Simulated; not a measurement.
Results of a calculation; reference values are marked as such.
Gd12+, 52 electrons, occupied as [Ar] 3d10 4s2 4p5 4d10 4f5 5s2 (not the ground configuration). Level of theory: non-relativistic Kohn-Sham, PBE, spin-polarised, spherical densities, point nucleus; open shells are filled with parallel spins first (spin-orbit coupling, left out, can overturn this in heavy ions); relativity is left out, which matters for an element this heavy (a radial shooting solver on a logarithmic mesh with Libxc functionals).

Normalised radial functions P(r) = r R(r), r in bohr:

| r | 4p up | 4d up | 4d down |
|---|---|---|---|
| 0.001029 | 0.0014 | 0.0000 | 0.0000 |
| 0.001535 | 0.0031 | 0.0000 | 0.0000 |
| 0.00229 | 0.0068 | 0.0001 | 0.0001 |
| 0.003444 | 0.0147 | 0.0002 | 0.0002 |
| 0.005138 | 0.0310 | 0.0006 | 0.0006 |
| 0.007665 | 0.0636 | 0.0020 | 0.0020 |
| 0.01153 | 0.1267 | 0.0062 | 0.0062 |
| 0.0172 | 0.2337 | 0.0184 | 0.0183 |
| 0.02586 | 0.3938 | 0.0523 | 0.0521 |
| 0.03858 | 0.5567 | 0.1340 | 0.1334 |
| 0.05755 | 0.5797 | 0.3038 | 0.3026 |
| 0.08654 | 0.2294 | 0.5797 | 0.5773 |
| 0.1291 | -0.4791 | 0.8154 | 0.8114 |
| 0.1942 | -0.8800 | 0.6404 | 0.6356 |
| 0.2896 | -0.0915 | -0.2138 | -0.2168 |
| 0.4321 | 1.2371 | -1.2161 | -1.2131 |
| 0.6498 | 1.3945 | -1.3424 | -1.3405 |
| 0.9694 | 0.5682 | -0.6616 | -0.6667 |
| 1.446 | 0.0801 | -0.1347 | -0.1393 |
| 2.175 | 0.0024 | -0.0075 | -0.0081 |
| 3.244 | 0.0000 | -0.0001 | -0.0001 |

4p up: eigenvalue -485.61 eV, 2 radial nodes at r = 0.0998, 0.298 bohr, <r> = 0.589 bohr, 90 % of the charge inside 0.852 bohr. 4d up: eigenvalue -370.94 eV, 1 radial node at r = 0.267 bohr, <r> = 0.613 bohr, 90 % of the charge inside 0.910 bohr. 4d down: eigenvalue -363.97 eV, 1 radial node at r = 0.267 bohr, <r> = 0.615 bohr, 90 % of the charge inside 0.914 bohr.

Run time: the calculation behind this took 0.17 s of wall time on one thread (processor not recorded).
